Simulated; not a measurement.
One start relaxed at several levels (unnamed code in def2-TZVP with def2 ECPs; correlated levels with the program's default frozen cores; PBE unrestricted, r2SCAN unrestricted, B3LYP (VWN5) unrestricted, PBE0 unrestricted, CCSD(T) unrestricted): AgCl, multiplicity 1.

```xyz
2

Ag    -0.6629    -0.6165    -0.6213
Cl     0.6629     0.6165     0.6213
```
Charge 0, spin multiplicity 1.

CCSD(T) started from a stationary point reached with PBE0/def2-TZVP with def2 ECPs. Bonds are judged by distance (1.2 times the sum of covalent radii, 1.32 for bridging hydrogen, 1.5 where pieces are held stiffly; atoms across a flat four-ring of two O, N, S or halogen bridges, and doubly bridged s-block atoms, are not joined).

```tsv
level	first stationary point	lowering from it (kcal/mol)	final structure	point group	Ag–Cl bonds (Å)	lowest mode (cm⁻¹)	rough cost (core-s, shared machine)
PBE	minimum	0.0	same bonds	C∞v	2.283	327	20
r2SCAN	minimum	0.0	same bonds	C∞v	2.273	337	50
B3LYP (VWN5)	minimum	0.0	same bonds	C∞v	2.309	322	30
PBE0	minimum	0.0	same bonds	C∞v	2.286	334	40
CCSD(T)	minimum	0.0	same bonds	C∞v	2.288	336	2000 (from a pre-relaxed start)
```

Spin–orbit coupling is left out, which matters for heavy atoms.
PBE, r2SCAN, B3LYP (VWN5), PBE0: No other multiplicity that converged ends lower.
PBE, r2SCAN, B3LYP (VWN5), PBE0: At the end point <S²> = 0.00.
CCSD(T): At the end point <S²> of the reference = 0.00.
CCSD(T): Frozen orbitals beyond the core potentials: 5.
